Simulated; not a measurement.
A set of 12 reactions (ligand exchange), with CCSD(T)/CBS values in kJ/mol:

```tsv
reaction	ΔE
`C[NH][GeH]([F])[Cl]` + CH₃OH → `C[O][GeH]([F])[Cl]` + CH₃NH₂	-14.5
`F[Si]O[SiH3]` + HBr → `F[Si]Br` + `O[SiH3]`	33.3
`NC[SiH2]F` + `OCO` → `OCO[SiH2]F` + CH₃NH₂	-112.7
`BCB(O)F` + `NC(F)S` → `BNC(F)S` + `CB(O)F`	-131.1
`ClB(Cl)Br` + `O[SiH3]` → `[SiH3]OB(Cl)Br` + HCl	-61.5
`CB(S)S` + NH₃ → `NB(S)S` + CH₄	-90.5
`O[B-]1(F)OC(C(F)(F)F)=CC(C(F)(F)F)=[O+]1` + HCl → `F[B-]1(Cl)OC(C(F)(F)F)=CC(C(F)(F)F)=[O+]1` + H₂O	25.1
`[SiH3][GeH3]` + `CN[SiH2]O` → `C[N]([GeH3])[SiH2]O` + SiH₄	7.0
`C[O][In]([NH2])[SH]` + `O[SiH3]` → `[NH2][In]([SH])[O][SiH3]` + CH₃OH	-27.0
`C=C([SiH3])CCl` + `COB(C)O` → `COB(C)O[SiH3]` + `C=CCCl`	-90.5
`[SiH3]O[CH2][AlH][Cl]` + `BNCC` → `BN([SiH3])CC` + `O[CH2][AlH][Cl]`	62.0
`BO[SiH](S)Cl` + `N=C(N)F` → `BNC(=N)F` + `O[SiH](S)Cl`	5.7
```

Program: an electronic-structure code. Geometries: PBE0-D4/def2-TZVP. ΔE: electronic, gas phase. CCSD(T)/CBS adds triple-zeta CCSD(T) − MP2 to the extrapolated MP2 energy (def2 sets, frozen cores). Small cases extrapolate CCSD(T) itself. Functionals use def2-TZVPP. B3LYP here is the variant with VWN-RPA as its local correlation; programs differ in this. def2 core potentials past Kr. For Br, Ge, In outer-core shells are correlated without core-valence functions, which leaves a few kJ/mol of doubt a bond. Scalar relativity is left out up to krypton. One conformer a species, not always the lowest.

Question: Give the mean, mean absolute and largest difference (level minus CCSD(T)/CBS, kJ/mol) for: PBE-D4, PBE0-D4, B3LYP-D4, ωB97M-V, PBE, r2SCAN, B3LYP, HF/def2-TZVPP, SCS-MP2/def2-TZVPP, CCSD/def2-TZVPP, CCSD(T)/def2-TZVPP, SCS-MP2/def2-QZVPP, HF/CBS(def2), MP2/CBS(def2). (An estimate is asked.)

Answer: The calculation gave: 
```csv
level,mean,mean absolute,largest
PBE-D4,4.3,6.7,15.7
PBE0-D4,3.0,4.5,13.5
B3LYP-D4,0.3,2.8,6.0
ωB97M-V,1.0,1.6,4.4
PBE,5.0,8.0,21.4
r2SCAN,2.4,4.4,10.8
B3LYP,1.4,4.9,12.5
HF/def2-TZVPP,-2.6,10.1,-23.4
SCS-MP2/def2-TZVPP,-1.1,3.8,-12.0
CCSD/def2-TZVPP,0.1,3.0,8.3
CCSD(T)/def2-TZVPP,0.2,2.0,5.8
SCS-MP2/def2-QZVPP,-1.3,3.0,-9.6
HF/CBS(def2),-2.9,11.0,-25.6
MP2/CBS(def2),-0.8,2.4,-6.4
```

The largest T1 diagnostic in the set is 0.015, for `O[B-]1(F)OC(C(F)(F)F)=CC(C(F)(F)F)=[O+]1` (customary mark 0.02).

CCSD(T)/CBS is a level of theory with its own doubt, and the functionals carry their triple-zeta basis error, so these figures describe this set and don't rank the functionals.

Wall-clock times of runs on species here (2 to 18 atoms): PBE-D4/def2-TZVPP single point (43 runs), 0.25 to 15 s each on 2 to 11 threads, plus one NVIDIA H100 GPU for 4 of the runs; B97M-V/def2-TZVPP single point (34 runs), 0.55 to 28 s each on 2 to 11 threads, plus one NVIDIA H100 GPU for 2 of the runs; MP2/def2-QZVPP single point (32 runs), 4.3 to 62 s each on 2 to 11 threads, plus one NVIDIA H100 GPU for 6 of the runs; PBE0-D4/def2-TZVP vibrational analysis (31 runs), 0.8 s to 7.2 min each on 2 to 4 threads, plus one NVIDIA H100 GPU for one of the runs. They ran on various AMD EPYC, Arm Neoverse and Intel Xeon processors (where recorded). Some hosts and some GPUs were shared, and the program was a development build.
